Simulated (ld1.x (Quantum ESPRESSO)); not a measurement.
# How hard is this osmium (Os) TM potential?

osmium, norm-conserving Troullier–Martins (Kleinman–Bylander form), made with ld1.x (Quantum ESPRESSO) 7.5 (PBEsol, scalar-relativistic). Core [Kr] 4d10 4f14, reference 5s2 5p6 5d6 6s2 6p0. Waves: 5p (bound): rc 1.90 bohr; 5d (bound): rc 2.40 bohr; 5s (bound): rc 1.55 bohr. Local part: the s channel. Core correction: none.

Occupied shells without a wave of their own: 6s. They enter only through the test configuration that unscreens the potential.

The pseudo-atom Hamiltonian at the reference potential is diagonalised in spherical Bessel functions j_l(qr) that vanish at 20 bohr, with q² up to the cutoff. All-electron valence levels (Ry): 5p -3.7382, 6p -0.0906, 5d -0.4620, 5s -6.7323, 6s -0.4548.

Question: How do the lowest levels (Ry) of each channel move with the cutoff, and are there ghosts?

Answer:

| cutoff (Ry) | p #1 | p #2 | p #3 | d #1 | d #2 | s #1 | s #2 | f #1 | f #2 | Σ f·Δε (mRy) |
| --- | --- | --- | --- | --- | --- | --- | --- | --- | --- | --- |
| 8 | -2.7693 | -0.0398 | 0.0646 | -0.0568 | 0.0726 | -6.4885 | -0.4738 | 0.1133 | 0.2382 | 8984.6 |
| 12 | -3.3953 | -0.0698 | 0.0563 | -0.2321 | 0.0676 | -6.5411 | -0.5580 | 0.1133 | 0.2382 | 3902.6 |
| 18 | -3.6947 | -0.0904 | 0.0522 | -0.3993 | 0.0659 | -6.5835 | -0.5812 | 0.1133 | 0.2381 | 971.9 |
| 21 | -3.7252 | -0.0928 | 0.0518 | -0.4322 | 0.0657 | -6.6232 | -0.5813 | 0.1133 | 0.2381 | 511.7 |
| 30 | -3.7376 | -0.0936 | 0.0517 | -0.4602 | 0.0655 | -6.7031 | -0.5851 | 0.1133 | 0.2381 | 102.0 |
| 40 | -3.7382 | -0.0941 | 0.0516 | -0.4623 | 0.0654 | -6.7238 | -0.5928 | 0.1133 | 0.2381 | 28.7 |
| 50 | -3.7388 | -0.0947 | 0.0515 | -0.4624 | 0.0654 | -6.7250 | -0.5949 | 0.1133 | 0.2381 | 18.8 |
| 60 | -3.7388 | -0.0949 | 0.0514 | -0.4624 | 0.0654 | -6.7287 | -0.5950 | 0.1133 | 0.2381 | 10.5 |
| 70 | -3.7388 | -0.0949 | 0.0514 | -0.4624 | 0.0654 | -6.7317 | -0.5952 | 0.1133 | 0.2381 | 4.0 |
| 90 | -3.7388 | -0.0949 | 0.0514 | -0.4624 | 0.0654 | -6.7328 | -0.5957 | 0.1133 | 0.2381 | 0.8 |
| 110 | -3.7388 | -0.0950 | 0.0514 | -0.4624 | 0.0654 | -6.7329 | -0.5958 | 0.1133 | 0.2381 | 0.4 |
| 400 | -3.7388 | -0.0950 | 0.0514 | -0.4624 | 0.0654 | -6.7331 | -0.5958 | 0.1133 | 0.2381 | 0.0 |

Result: no extra level below or beside the all-electron valence levels (p, d, s, f tested); 10 mRy is reached at 70 Ry and 1 mRy at 90 Ry.

The potential misses its own reference levels by up to 1.9 eV, so it is not fit for use. Its largest configuration-test error is -7462 meV.

The run behind this took 6 s of wall time on one thread (processor not recorded).
